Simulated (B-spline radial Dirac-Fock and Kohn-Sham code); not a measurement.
**Core and valence levels of Cm¹⁴⁺**

System: the Cm¹⁴⁺ ion, configuration [Xe] 4f14 5d10 5f1 6s2 6p1; nuclear rms radius 5.8153 fm (A = 247).

The run's input, task.json:

```json
{"items": [{
  "Z": 96,
  "q": 14,
  "cfg": [[1, 0, 2], [2, 0, 2], [2, 1, 6], [3, 0, 2], [3, 1, 6], [3, 2, 10], [4, 0, 2], [4, 1, 6], [4, 2, 10], [4, 3, 14], [5, 0, 2], [5, 1, 6], [5, 2, 10], [5, 3, 1], [6, 0, 2], [6, 1, 1]],
  "A": 247,
  "rrms": 5.8153,
  "do": ["binding"]
}]}
```

Run with: `python xray_run.py task.json out`

Model: ΔSCF Dirac-Fock with Breit, self-energy and vacuum polarisation, finite nucleus, configuration average. Program: a radial finite-basis atomic code. No correlation. Energies are counted from the vacuum level.

All terms are in eV, carry their sign (relaxation lowers the binding energy) and add up to the binding energy; ⟨r⟩ is the mean radius of the orbital in the initial state.

| subshell | −ε (Koopmans) | relaxation | Gaunt | retardation | QED | binding energy | ⟨r⟩ (bohr) |
| --- | --- | --- | --- | --- | --- | --- | --- |
| K (1s) | 129459.3 | -101.90 | -617.46 | 60.01 | -298.44 | 128501.5 | 0.013 |
| L1 (2s) | 24984.2 | -58.24 | -76.88 | 6.09 | -50.77 | 24804.4 | 0.053 |
| L2 (2p1/2) | 24110.9 | -64.43 | -129.14 | 11.90 | -5.03 | 23924.2 | 0.043 |
| L3 (2p3/2) | 19366.9 | -57.43 | -79.96 | 19.52 | -6.86 | 19242.2 | 0.053 |
| M1 (3s) | 6675.4 | -30.36 | -15.54 | 1.26 | -11.92 | 6618.9 | 0.138 |
| M2 (3p1/2) | 6277.6 | -32.08 | -25.94 | 1.93 | -1.53 | 6220.0 | 0.129 |
| M3 (3p3/2) | 5161.6 | -28.29 | -15.57 | 4.01 | -1.86 | 5119.9 | 0.148 |
| M4 (3d3/2) | 4541.9 | -32.14 | -11.56 | 1.15 | 0.82 | 4500.1 | 0.128 |
| M5 (3d5/2) | 4322.7 | -30.91 | -8.15 | 1.25 | 0.29 | 4285.2 | 0.133 |
| N1 (4s) | 1979.6 | -11.50 | -3.70 | 0.31 | -3.21 | 1961.5 | 0.298 |
| N2 (4p1/2) | 1796.5 | -11.72 | -6.25 | 0.44 | -0.33 | 1778.7 | 0.296 |
| N3 (4p3/2) | 1495.1 | -9.86 | -3.39 | 0.99 | -0.43 | 1482.4 | 0.332 |
| N4 (4d3/2) | 1205.3 | -10.22 | -2.00 | 0.17 | 0.26 | 1193.5 | 0.327 |
| N5 (4d5/2) | 1150.3 | -9.68 | -1.18 | 0.20 | 0.13 | 1139.8 | 0.338 |
| N6 (4f5/2) | 767.8 | -10.68 | -0.03 | -0.09 | 0.25 | ? | 0.323 |
| N7 (4f7/2) | 753.1 | -10.39 | 0.35 | -0.09 | 0.19 | 743.2 | 0.329 |
| O1 (5s) | 654.6 | -2.73 | -0.90 | 0.07 | -0.83 | 650.3 | 0.611 |
| O2 (5p1/2) | 577.5 | -2.63 | -1.47 | 0.10 | -0.05 | 573.5 | 0.632 |
| O3 (5p3/2) | 500.5 | -2.04 | -0.75 | 0.24 | -0.08 | 497.8 | 0.701 |
| O4 (5d3/2) | 382.1 | -1.78 | -0.32 | 0.03 | 0.08 | 380.1 | 0.757 |
| O5 (5d5/2) | 369.9 | -1.62 | -0.15 | 0.04 | 0.05 | 368.2 | 0.780 |
| O6,7 (5f) | 242.3 | -0.95 | 0.12 | -0.02 | 0.05 | 241.5 | 0.935 |
| P1 (6s) | 273.5 | -0.39 | -0.27 | 0.02 | -0.25 | 272.7 | 1.180 |
| P2,3 (6p) | 233.3 | -0.25 | -0.30 | 0.06 | -0.02 | 232.8 | 1.358 |

Q: Which binding energy belongs in the row of N6 (4f5/2)?

A: 757.2 eV, the sum of the terms in that row (to rounding).

For the deepest level, K (1s), the Breit terms make up -0.434 % of the binding energy, QED -0.232 % and orbital relaxation -0.079 %.

Going to the tabulated ground configuration of the next ion removes an electron from P2,3 (6p), computed at 232.8 eV. NIST lists 253 ± 12 eV as the ionisation energy of this species (theoretical), +20.20 eV from the computed value. Where a p, d or f shell is open in either ion the computed value averages over both j values and all terms, while the table refers to the lowest levels; that difference holds spin-orbit splitting (largest in heavy or highly charged ions), term energies where several electrons share open shells, and correlation, and it can reach 10 % or more.
